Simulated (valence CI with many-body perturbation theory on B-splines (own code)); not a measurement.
Sg⁷⁴⁺: fill in the table

Method: valence CI with perturbative core correlation (CI+MBPT): four valence electrons over a frozen Dirac-Fock core [Ar] 3d10, a basis of 11 s, 11 p, 10 d, 8 f, 5 g, 2 h functions for each j, with the one-electron correlation potential Σ1, the two-electron term Σ2, the three-electron term Σ3, Breit, model QED; selected CI, second order for the rest, scaled by the run's own slope (own B-spline code, finite nucleus).

The last digits are not significant, and no measured levels were compared; by estimate large intervals hold to a few tenths of a per cent, small ones and those within an open d or f shell to about a per cent. Among the levels kept, up to 590 cm⁻¹ of a level comes from second order outside the variational space, and about a tenth of that is noise between levels of different J, which matters for small intervals.

| Level | E (Ry) |
| --- | --- |
| (4s^2 4p1/2^2) J=0 | 0.00 |
| (4s^2 4p1/2 4p3/2) J=1 | 50.18 |
| (4s^2 4p1/2 4p3/2) J=2 | ? |
| (4s 4p1/2^2 4p3/2) J=2 | 64.31 |
| (4s 4p1/2^2 4p3/2) J=1 | 66.00 |
| (4s^2 4p1/2 4d3/2) J=2 | ? |
| (4s^2 4p1/2 4d3/2) J=1 | 72.52 |
| (4s^2 4p1/2 4d5/2) J=2 | ? |
| (4s^2 4p1/2 4d5/2) J=3 | 81.05 |
| (4s 4p1/2^2 4d3/2) J=1 | 84.39 |
| (4s 4p1/2^2 4d3/2) J=2 | 84.91 |
| (4s 4p1/2^2 4d5/2) J=3 | 94.85 |
| (4s 4p1/2^2 4d5/2) J=2 | 95.84 |
| (4s^2 4p3/2^2) J=2 | 101.18 |
| (4s^2 4p1/2 4f5/2) J=3 | 101.94 |
| (4s^2 4p3/2^2) J=0 | ? |
| (4s^2 4p1/2 4f5/2) J=2 | 102.86 |
| (4s^2 4p1/2 4f7/2) J=3 | ? |
| (4s^2 4p1/2 4f7/2) J=4 | ? |
| (4s 4p1/2 4p3/2^2) J=2 [a] | 113.82 |

Levels are named by their leading jj configuration (3d3/2^4 stands for four electrons in 3d with j = 3/2), which in mixed levels can hold well under half, so a name can repeat and another be missing. Letters in brackets count levels of one name in rising energy.

Question: The levels stand in rising order. What does the calculation give for the missing energies?

Answer: (4s^2 4p1/2 4p3/2) J=2 50.67; (4s^2 4p1/2 4d3/2) J=2 70.11; (4s^2 4p1/2 4d5/2) J=2 80.88; (4s^2 4p3/2^2) J=0 102.38; (4s^2 4p1/2 4f7/2) J=3 105.48; (4s^2 4p1/2 4f7/2) J=4 105.53.

The run behind this took 2.6 min (wall time) on one thread of Arm Neoverse V1. The host was shared, so the time is rough.
